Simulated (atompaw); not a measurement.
## How hard is this Kr (Z = 36) PAW (atompaw) potential?

krypton, PAW, made with atompaw 4.2.0.5 (PBEsol, scalar-relativistic). Core [Ar] 3d10, reference 4s2 4p6. Waves: 4s (bound): rc 1.20 bohr; 4s channel at -1.25 Ry: rc 1.20 bohr; 4p (bound): rc 1.20 bohr; 4p channel at -0.35 Ry: rc 1.20 bohr. Local part: ultrasoft scheme with l = 2 at 0 Ry, radius 1.10 bohr. Core correction: smooth core density matched at 0.75 bohr. Augmentation charge: besselshape compensation charge, radius 1.05 bohr; PAW radius 1.20 bohr; waves and projectors: custom polynom2 7 10 vanderbiltortho.

The pseudo-atom Hamiltonian at the reference potential is diagonalised in spherical Bessel functions j_l(qr) that vanish at 20 bohr, with q² up to the cutoff. All-electron valence levels (Ry): 4s -1.6936, 4p -0.6791.

Question: How do the lowest levels (Ry) of each channel move with the cutoff, and are there ghosts?

Answer:

```
cutoff (Ry)     s #1     s #2     s #3     p #1     p #2    d #1    d #2    f #1    f #2  Σ f·Δε (mRy)
          8  -1.7182  -0.0288   0.0646  -0.9340   0.0321  0.0744  0.1645  0.1189  0.2552        1579.4
         18  -1.7293  -0.0928   0.0191  -5.1688  -0.6468  0.0743  0.1642  0.1189  0.2552         264.6
         35  -7.5068  -1.6921  -0.0263  -7.1040  -0.6771  0.0742  0.1632  0.1189  0.2552          14.3
         55  -7.7796  -1.6925  -0.0263  -7.6475  -0.6776  0.0742  0.1630  0.1189  0.2552          10.2
         90  -8.5576  -1.6928  -0.0263  -7.9540  -0.6779  0.0742  0.1629  0.1189  0.2552           8.1
        140  -8.6151  -1.6928  -0.0263  -7.9960  -0.6780  0.0742  0.1629  0.1189  0.2552           7.0
        230  -8.6419  -1.6933  -0.0263  -8.0264  -0.6787  0.0742  0.1629  0.1189  0.2552           2.2
        400  -8.6445  -1.6936  -0.0263  -8.0349  -0.6790  0.0742  0.1629  0.1189  0.2552           0.0
```

Result: ghost states, extra bound levels that the all-electron valence spectrum of the same l lacks: s at -117.6 eV, p at -109.3 eV (a true bound ghost makes a file unfit for plane-wave use); 10 mRy is reached at 70 Ry and 1 mRy at over 300 Ry.

Timing: the atompaw run behind this took 3.4 s (wall time) on one thread (processor not recorded).
